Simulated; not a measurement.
Reactions of CH8Al2Ge (`[AlH2][CH]([AlH2])[GeH3]`).

Computed with an electronic-structure code on PBE0-D4/def2-TZVP structures; ΔE is electronic, products minus reactants. CCSD(T)/CBS adds triple-zeta CCSD(T) − MP2 to the extrapolated MP2 energy (def2 sets, frozen cores). This one scheme is used for every species. For Ge outer-core shells are correlated without core-valence functions, which leaves a few kJ/mol of doubt a bond. Scalar relativity is left out up to krypton. One conformer a species, not always the lowest. Close contacts that the SMILES don't draw, and that count in the energies: Al···F 1.99 Å in `[F][Al]([F])[S][AlH2]`.

Q: Order these by ΔE at CCSD(T)/CBS, lowest first. (Estimate.)
A. `[AlH2][CH]([AlH2])[GeH3]` + `[CH3][Al]([OH])[F]` → `[CH3][Al]([F])[O][GeH3]` + `[AlH2][CH2][AlH2]`
B. `[AlH2][CH]([AlH2])[GeH3]` + `OBF` → `FB[O][GeH3]` + `[AlH2][CH2][AlH2]`
C. `[AlH2][CH]([AlH2])[GeH3]` + `BCC=N` → `B[CH]([GeH3])C=N` + `[AlH2][CH2][AlH2]`
D. `[AlH2][CH]([AlH2])[GeH3]` + `CC(C)(C)O` → `CC(C)(C)[O][AlH2]` + `[AlH2][CH2][GeH3]`
E. `[AlH2][CH]([AlH2])[GeH3]` + `[F][Al]([F])[SH]` → `[F][Al]([F])[S][AlH2]` + `[AlH2][CH2][GeH3]`
F. `[AlH2][CH]([AlH2])[GeH3]` + `F[Si]1(S)C[SiH2]1` → `F[Si]1([AlH2])C[SiH2]1` + `[AlH2][CH](S)[GeH3]`

A: E (-27.0 kcal/mol), D (-24.2 kcal/mol), A (-6.0 kcal/mol), B (-3.6 kcal/mol), C (-1.5 kcal/mol), F (+23.2 kcal/mol).

Largest T1 diagnostic: 0.015, for `F[Si]1([AlH2])C[SiH2]1`.

Wall-clock times of runs on species here (5 to 17 atoms): PBE0-D4/def2-TZVP relaxation (16 runs), 9.5 s to 2.8 min each on 2 to 4 threads, plus one NVIDIA H100 GPU for 2 of the runs; PBE0-D4/def2-TZVP vibrational analysis (9 runs), 26 s to 2.5 min each on 2 to 4 threads. They ran on various AMD EPYC and Arm Neoverse processors (where recorded). Some hosts and some GPUs were shared, so the times are rough. The program was a development build.
